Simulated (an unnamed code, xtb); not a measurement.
# Relative energy of two isomers of C4H7NO3Si

We compare X, `O=CCO[Si@@H]1N=CCO1`, a singlet, with Y, `C=N[C@@H]1COC(=O)O[SiH2]1`, a singlet. Both are isolated molecules in the gas phase, relaxed with PBE-D3(BJ)/def2-SVP, each in the lowest conformer that the search found.

Q: Estimate which is lower in electronic energy at CCSD(T)/def2-SVP + ΔMP2/def2-TZVPP, and by roughly how much.

A: The CCSD(T)/def2-SVP + ΔMP2/def2-TZVPP calculation puts structure X lower, by 31.3 kcal/mol.

The same difference at several levels:

```csv
level,geometry,E(Y) − E(X) (kcal/mol),departure from the last row (kcal/mol),"job, with rough time for the two"
GFN2-xTB,GFN2-xTB,+8.0,−23.3,optimisation
HF/STO-3G,GFN2-xTB,+12.4,−18.9,"single point, 0.64 s"
r2SCAN-D4/def2-SVP,GFN2-xTB,+20.5,−10.8,"single point, 5.5 s"
PBE-D3(BJ)/def2-SVP,PBE-D3(BJ)/def2-SVP,+19.8,−11.5,"optimisation, 61 s"
HF/def2-SVP,PBE-D3(BJ)/def2-SVP,+24.2,−7.1,part of the CCSD(T) run
MP2/def2-SVP,PBE-D3(BJ)/def2-SVP,+23.6,−7.7,part of the CCSD(T) run
CCSD(T)/def2-SVP,PBE-D3(BJ)/def2-SVP,+22.8,−8.5,single point
CCSD(T)/def2-SVP + ΔMP2/def2-TZVPP,PBE-D3(BJ)/def2-SVP,+31.3,,"single point, 3.4 min"
```

As drawn, Y has 1 C–N, 1 C–O, 1 C–Si, 1 Si–H in place of 1 C–C, 1 O–Si, 1 N–Si, 1 C–H. Structure X has a 5-membered ring, Y a 6-membered ring.

The levels shown agree on the order. The largest departure from CCSD(T)/def2-SVP + ΔMP2/def2-TZVPP is that of GFN2-xTB, 23.3 kcal/mol. The last row adds to CCSD(T) the change of the MP2 difference between the two basis sets, here +8.5 kcal/mol, a large step that makes the value less sure.

With thermal terms from frequencies at re-optimised GFN2-xTB minima (ideal gas, soft modes damped towards free rotors, one conformer each, 298.15 K, 1 atm): the zero-point term adds −1.3 kcal/mol; ΔH is +30.1 and ΔG +30.2 kcal/mol.

The correlated steps freeze 13 core orbitals. Run with the unnamed code, xtb 6.7.1; the last row on 4 threads of Arm Neoverse V1 on a shared host.

Wall times with 16 atoms in the input: unnamed code (10 runs), 0.32 to 88 s each. They ran on 4 threads of Arm Neoverse V1. The times give a sense of scale. The machines were shared with other jobs. The unnamed code was a development build.
